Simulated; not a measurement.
`C[SiH2][GaH][Br]` → Br• + C• + Ga• + 6 H• + Si•  (atomization)

Isolated molecules relaxed with PBE0-D4/def2-TZVP; ΔE leaves out vibrations. CBS: MP2 limit from def2 TZ/QZ plus the TZ coupled-cluster correction, frozen cores. This one scheme is used for every species, atoms too. For atomizations the MP2-based limit and the directly extrapolated one differ by several kJ/mol either way, and by 10 to 25 for some Ge, Se and Sn compounds, so smaller differences from it don't rank the levels. DFT in def2-TZVPP. HSE06 is defined as in plane-wave codes. No spin–orbit coupling; open shells (•) take unrestricted orbitals. Spin–orbit coupling would lower the free atoms: a little for C, Si; clearly for Br, Ga. Bonds to Br, Ga are less sure, by a few kJ/mol each and by 10 to 20 or more in all where they break to atoms, as the def2 sets lack core-valence functions. Scalar relativity is left out up to krypton. Each species was taken in one conformer, which may not be the lowest.

(1) What is ΔE at CCSD(T)/CBS? (Estimate.)

(2) What do these levels give: r2SCAN-D4, PBE0-D4, r2SCAN0-D4, ωB97X-V, PBE, r2SCAN0, HSE06, BHLYP, LC-ωPBE, CCSD/def2-SVP, SCS-MP2/def2-TZVPP, MP2/def2-QZVPP? (Estimate.)

Largest T1 diagnostic among the species: 0.013.

Results:

(1) The program gave: +3080.7 kJ/mol.

(2) Computed: r2SCAN-D4 3084.7, PBE0-D4 3057.6, r2SCAN0-D4 3063.0, ωB97X-V 3085.0, PBE 3042.3, r2SCAN0 3056.0, HSE06 3039.3, BHLYP 2983.2, LC-ωPBE 3042.1, CCSD/def2-SVP 2876.3, SCS-MP2/def2-TZVPP 3020.2, MP2/def2-QZVPP 3058.8 kJ/mol.

Leaving LDA and LC-ωPBE aside and taking each functional with its dispersion term where it has one, the values, not all of them listed here, spread over 76.7 kJ/mol, from revPBE-D4 to B97M-V. LDA lies +379.4 kJ/mol from PBE without D4, its usual overbinding. From PBE to PBE0 (25 % exact exchange), in def2-TZVPP and without D4, ΔE moves by −5.3 kJ/mol: exact exchange takes away binding that semilocal exchange gives to molecules.

Wall times of runs on species here (10 atoms): revPBE-D4/def2-TZVPP single point, 2.1 s; LC-wPBE/def2-TZVPP single point, 3.2 s; r2SCAN0-D4/def2-TZVPP single point, 5.5 s; B97M-V/def2-TZVPP single point, 8.5 s; PBE0-D4/def2-TZVP relaxation, 1.7 min; CCSD(T)/def2-TZVPP single point, 3.4 min. They ran on 4 threads of AMD EPYC 7B13. The hosts were shared, so the times are rough. The program was a development build.
